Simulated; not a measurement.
The cation of C$_{3}$H$_{9}$ClHfS$_{3}$, SMILES `C[S][Hf]([Cl])([S]C)[S]C` at the neutral geometry.

```yaml
crystal:
  periodic: [false, false, false]
  atoms:
    - {symbol: C, position_ang: [0.653077, -2.207271, -1.468782]}
    - {symbol: S, position_ang: [0.965425, -1.421368, 0.152737]}
    - {symbol: Hf, position_ang: [-0.752861, 0.250489, -0.146721]}
    - {symbol: Cl, position_ang: [-2.805567, -0.768618, -0.668067]}
    - {symbol: S, position_ang: [-0.096649, 1.726673, -1.932435]}
    - {symbol: C, position_ang: [1.530322, 2.121843, -1.195680]}
    - {symbol: S, position_ang: [-0.810061, 1.495333, 1.905228]}
    - {symbol: C, position_ang: [-1.425988, 0.043650, 2.830716]}
    - {symbol: H, position_ang: [1.607030, -2.319568, -1.982314]}
    - {symbol: H, position_ang: [0.196460, -3.183068, -1.312235]}
    - {symbol: H, position_ang: [-0.003173, -1.615811, -2.114749]}
    - {symbol: H, position_ang: [2.314729, 1.690496, -1.815136]}
    - {symbol: H, position_ang: [1.646675, 1.741394, -0.177126]}
    - {symbol: H, position_ang: [1.628502, 3.206029, -1.165218]}
    - {symbol: H, position_ang: [-0.740361, -0.157613, 3.652197]}
    - {symbol: H, position_ang: [-2.420444, 0.264884, 3.214173]}
    - {symbol: H, position_ang: [-1.487125, -0.867484, 2.223402]}
basis:
  gaussian: {orbitals: def2-TZVPP}
total_charge: 1
magnetization: {spin_polarized: true, initial_magnetization: 1}
hamiltonian: {xc: {name: wB97X-V}}
```

```sh
$ dft run in.yaml --threads 4 --pin off --events-out ev --progress --plain --max-ram 66560MiB --backend cuda --devices 0, --max-vram 37GiB
```

Shortened log:

```
Functional definition: wB97X-V
2612 factors; their error is unknown
575 factors; integrals over basis functions are off by at most 8.8e-6 eV
mean field evaluation 1: about -49578.3424 eV, gradient 3.7e1 eV
mean field evaluation 2: about -49579.9536 eV, gradient 3.3e1 eV
mean field evaluation 4: about -49584.9427 eV, gradient 2.3e0 eV
mean field evaluation 8: about -49585.0108 eV, gradient 2.0e-1 eV
mean field evaluation 16: about -49584.9886 eV, gradient 1.8e0 eV
mean field evaluation 32: about -49584.9936 eV, gradient 4.3e-1 eV
mean field -49585.05061566 eV, -1822.2170001712 hartree, gradient 6.9e-6 eV, S^2 0.774983; 6 other end points of the search recorded, 0 dependent functions left out
reference -49585.05061300 eV, -1822.2170000732 hartree; 52, 51 occupied and 391, 392 virtual orbitals, 2612 factors
Total energy: -49585.05061300 eV, -1822.2170000732 hartree
```

Hardware: 4 threads of an AMD EPYC 7R13 on a shared host and a share of an NVIDIA H100 80 GB. Wall time 24 s, peak host memory 1.4 GiB.
